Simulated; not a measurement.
Compare A (`OB[CH2][AlH2]`) with its isomer B (`C[BH][AlH][OH]`).

Gas-phase electronic energies from the program, PBE0-D4/def2-TZVP geometries. CCSD(T)/CBS adds triple-zeta CCSD(T) − MP2 to the extrapolated MP2 energy (def2 sets, frozen cores). Functionals use def2-TZVPP. One conformer a species, not always the lowest.

(1) Which isomer does CCSD(T)/CBS put lower? Give the gap. (Estimate.)

(2) Give E(B) − E(A) in kJ/mol with ωB97M-V, HF/def2-TZVPP, MP2/def2-TZVPP, BLYP-D4, CCSD(T)/def2-SVP, LDA (SPW92), PBE-D4. (An estimate is asked.)

(3) Does the order hold for the free energy at 298.15 K (harmonic terms from PBE0-D4)? (An estimate is asked.)

Largest T1 diagnostic: 0.012.

Results:

(1) The calculation gave: A, by 57.8 kJ/mol.

(2) The program gave: ωB97M-V 65.9, HF/def2-TZVPP 56.2, MP2/def2-TZVPP 64.9, BLYP-D4 59.2, CCSD(T)/def2-SVP 78.7, LDA (SPW92) 73.5, PBE-D4 61.9. None reverses the order clearly.

(3) The calculation gave: Yes: G(B) − G(A) = +59.0 kJ/mol, for one conformer each. Modes under 60 cm⁻¹, often nearly free rotors, make the harmonic entropy too high.

In def2-TZVPP, CCSD(T) changes the Hartree–Fock value by +4.3 kJ/mol (the triples alone add +2.3 kJ/mol) and MP2 changes it by +8.7 kJ/mol. At CCSD(T), def2-SVP lies +20.8 kJ/mol from the extrapolated value and def2-TZVPP +2.6 kJ/mol.

Wall times of runs on species here (10 atoms): BLYP-D4/def2-TZVPP single point (2 runs), 2 to 2.9 s each; CCSD(T)/def2-SVP single point (2 runs), 2.6 to 3.7 s each; wB97M-V/def2-TZVPP single point (2 runs), 12 to 15 s each; PBE0-D4/def2-TZVP vibrational analysis (2 runs), 1.8 to 2.6 min each. They ran on 2 threads of Arm Neoverse V1 or Arm Neoverse V2. The hosts were shared, and the program was a development build.
